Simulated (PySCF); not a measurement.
Isomers of CH9NOSi2, mass 107.022 u with the commonest isotopes. Theory: PBE0-D3(BJ)/def2-SVP geometry optimisation, gas phase (PySCF 2.14.0). One conformer each, none proved a minimum here; rigid rotors.

Question: Order these by rotational constant A, largest first.
A. `[CH3:1][NH:2][SiH2:3][O:4][SiH3:5]` with C1–N2–Si3–O4 -80°, N2–Si3–O4–Si5 47°
B. `[CH3:1][O:2][SiH2:3][NH:4][SiH3:5]` with C1–O2–Si3–N4 179°, O2–Si3–N4–Si5 84°
C. `[CH3:1][Si@H:2]([NH2:3])[O:4][SiH3:5]` with C1–Si2–N3–H -42° and 162°, C1–Si2–O4–Si5 124°
D. `[CH3:1][Si@H:2]([OH:3])[SiH2:4][NH2:5]` with C1–Si2–O3–H 59°, C1–Si2–Si4–N5 77°, Si2–Si4–N5–H 179° and 42°
E. `[CH3:1][O:2][Si@H:3]([NH2:4])[SiH3:5]` with C1–O2–Si3–N4 -61°, O2–Si3–N4–H 89° and -67°

Answer: B (8282 MHz), C (5113 MHz), A (4885 MHz), E (4424 MHz), D (4026 MHz).

Question: Order these by rotational constant C, largest first.
A. `[CH3:1][Si@H:2]([OH:3])[SiH2:4][NH2:5]` with C1–Si2–O3–H 59°, C1–Si2–Si4–N5 77°, Si2–Si4–N5–H 179° and 42°
B. `[CH3:1][O:2][SiH2:3][NH:4][SiH3:5]` with C1–O2–Si3–N4 179°, O2–Si3–N4–Si5 84°
C. `[CH3:1][N:2]([SiH3:3])[SiH2:4][OH:5]` with C1–N2–Si4–O5 -93°, N2–Si4–O5–H 67°
D. `[CH3:1][NH:2][SiH2:3][O:4][SiH3:5]` with C1–N2–Si3–O4 -80°, N2–Si3–O4–Si5 47°
E. `[CH3:1][O:2][Si@H:3]([NH2:4])[SiH3:5]` with C1–O2–Si3–N4 -61°, O2–Si3–N4–H 89° and -67°
F. `[CH3:1][Si@H:2]([NH2:3])[O:4][SiH3:5]` with C1–Si2–N3–H -42° and 162°, C1–Si2–O4–Si5 124°

Answer: A (1717 MHz), C (1592 MHz), F (1509 MHz), E (1415 MHz), D (1372 MHz), B (1210 MHz).

Question: Order these by radius of gyration √(Σ m r²/M), smallest first.
A. `[CH3:1][O:2][SiH2:3][NH:4][SiH3:5]` with C1–O2–Si3–N4 179°, O2–Si3–N4–Si5 84°
B. `[CH3:1][NH:2][SiH2:3][O:4][SiH3:5]` with C1–N2–Si3–O4 -80°, N2–Si3–O4–Si5 47°
C. `[CH3:1][N:2]([SiH3:3])[SiH2:4][OH:5]` with C1–N2–Si4–O5 -93°, N2–Si4–O5–H 67°
D. `[CH3:1][Si@H:2]([NH2:3])[O:4][SiH3:5]` with C1–Si2–N3–H -42° and 162°, C1–Si2–O4–Si5 124°
E. `[CH3:1][O:2][Si@H:3]([NH2:4])[SiH3:5]` with C1–O2–Si3–N4 -61°, O2–Si3–N4–H 89° and -67°

Answer: C (1.796 Å), D (1.828 Å), E (1.868 Å), B (1.889 Å), A (2.012 Å).

```tsv
SMILES	point group	Ia (u·Å²)	Ib (u·Å²)	Ic (u·Å²)	κ	μa (D)	μb (D)	μc (D)
CO[Si@H](N)[SiH3]	C1	114.24	275.51	357.17	-0.72	1.72	1.71	0.38
CN[SiH2]O[SiH3]	C1	103.46	292.39	368.28	-0.80	1.05	1.20	0.50
CN([SiH3])[SiH2]O	C1	113.34	259.74	317.42	-0.75	0.27	1.92	0.91
C[Si@H](O)[SiH2]N	C1	125.52	261.41	294.32	-0.81	1.03	0.70	0.79
CO[SiH2]N[SiH3]	C1	61.02	387.69	417.50	-0.97	0.69	0.56	0.38
C[Si@H](N)O[SiH3]	C1	98.84	281.34	335.00	-0.84	0.57	1.23	1.02
```

Timing: 6 timed runs behind this (PBE0-D3(BJ)/def2-SVP geometry optimisation; inputs of 14 atoms) needed 55 s to 3 min of wall time each (median 2.1 min), on one thread of Arm Neoverse V1 or Arm Neoverse V2. The hosts were shared, so the times are rough.
